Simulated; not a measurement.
Reactions of CH8N2OSi, SMILES `NC(O)N[SiH3]`.

Gas-phase electronic energies from the program, PBE0-D4/def2-TZVP geometries. CCSD(T)/CBS adds triple-zeta CCSD(T) − MP2 to the extrapolated MP2 energy (def2 sets, frozen cores). This one scheme is used for every species. Functionals use def2-TZVPP. Elements past krypton have def2 core potentials. For Cd outer-core shells are correlated without core-valence functions, which leaves a few kJ/mol of doubt a bond. Each species was taken in one conformer, which may not be the lowest. Close contacts that the SMILES don't draw, and that count in the energies: H···Al 1.98 Å in `[CH3][AlH][SiH2]S[SiH3]`.

| reaction | PBE0-D4 (eV) | B2PLYP (eV) | CCSD/CBS(def2) (eV) | CCSD(T)/CBS(def2) (eV) |
| --- | --- | --- | --- | --- |
| `NC(O)N[SiH3]` + `C[SiH](O)S` → `C[SiH](S)O[SiH3]` + `NC(N)O` | -0.54 | -0.59 | -0.61 | -0.59 |
| `NC(O)N[SiH3]` + NH₃ → `NC(N)O` + `N[SiH3]` | 0.05 | 0.02 | 0.04 | 0.06 |
| `NC(O)N[SiH3]` + H₂S → `NC(S)N[SiH3]` + H₂O | -0.05 | 0.01 | -0.04 | -0.08 |
| `NC(O)N[SiH3]` + H₂O → `NC(O)O` + `N[SiH3]` | -0.07 | -0.11 | -0.04 | -0.02 |
| `NC(O)N[SiH3]` + `[CH3][AlH][SiH2]S` → `[CH3][AlH][SiH2]S[SiH3]` + `NC(N)O` | -0.47 | -0.25 | -0.30 | -0.36 |
| `NC(O)N[SiH3]` + `[BH2][AlH][OH]` → `[BH2][AlH][O][SiH3]` + `NC(N)O` | -0.59 | -0.67 | -0.66 | -0.63 |
| `NC(O)N[SiH3]` + `BO[SiH2]S` → `BO[SiH2]S[SiH3]` + `NC(N)O` | -0.23 | -0.11 | -0.16 | -0.18 |
| `NC(O)N[SiH3]` + `[OH][Cd][OH]` → `[OH][Cd][O][SiH3]` + `NC(N)O` | -0.58 | -0.66 | -0.64 | -0.62 |
| `NC(O)N[SiH3]` + `N[SiH](O)F` → `O[SiH](F)N[SiH3]` + `NC(N)O` | -0.05 | -0.05 | -0.07 | -0.07 |

Largest T1 diagnostic: 0.017, for `[OH][Cd][OH]`.

Wall-clock times of runs on species here (3 to 14 atoms): PBE0-D4/def2-TZVPP single point (20 runs), 0.2 to 6.5 s each; PBE0-D4/def2-TZVP vibrational analysis (16 runs), 0.8 s to 4.2 min each. They ran on 2 to 4 threads of various AMD EPYC, Arm Neoverse and Intel Xeon processors (where recorded). Some hosts were shared, and the program was a development build.
